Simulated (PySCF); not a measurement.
# ³¹P chemical shifts

Theoretical values (PySCF 2.14): geometry from GFN2-xTB, GIAO PBE0/pcSseg-1 shieldings. Averaged over atoms made equivalent by symmetry, fast rotation or ring inversion, one conformer, non-relativistic, no solvent.

Shieldings were converted by a linear fit to measured shifts: ³¹P (scatter 18.1 ppm rms vs H3PO4, solution or neat liquid). A few per cent of atoms miss by over 2 rms, more outside the fitted compound classes.

(1) Give the ³¹P shifts of `CC(=O)c1cc(F)pcp1`.

(2) Order these by ³¹P shift, lowest first.
A. CCn1cpc(C(C)C)c1
B. O=P(O)(O)c1cccc(F)c1
C. C/C(=P\CC#N)C(C)(C)C
D. CC#CP1(=NC)CCCC1
E. N#CCP1CCCCCC1

Results:

(1) 
```csv
compound,environment,δ (ppm)
[CH3:1][C:2](=[O:3])[c:4]1[cH:5][c:6]([F:7])[p:8][cH:9][p:10]1,"P10: phosphorus bonded to 2 C, in a 6-membered ring",233.6
[CH3:1][C:2](=[O:3])[c:4]1[cH:5][c:6]([F:7])[p:8][cH:9][p:10]1,"P8: phosphorus bonded to 2 C, in a 6-membered ring",202.5
```

(2) E (-34.9 ppm, phosphorus bonded to 3 C, in a 7-membered ring), D (-11.1 ppm, phosphorus bonded to 3 C, N, in a 5-membered ring), B (21.0 ppm, phosphorus bonded to C, 3 O), A (103.3 ppm, phosphorus bonded to 2 C, in a 5-membered ring), C (202.0 ppm, phosphorus bonded to 2 C).

Timing: 6 timed runs behind this (PBE0/pcSseg-1 NMR shielding; inputs of 15 to 24 atoms) took 38 s to 3.4 min of wall time each (median 1.9 min), on one thread of Arm Neoverse V2 (where recorded). Some hosts were shared with other jobs.
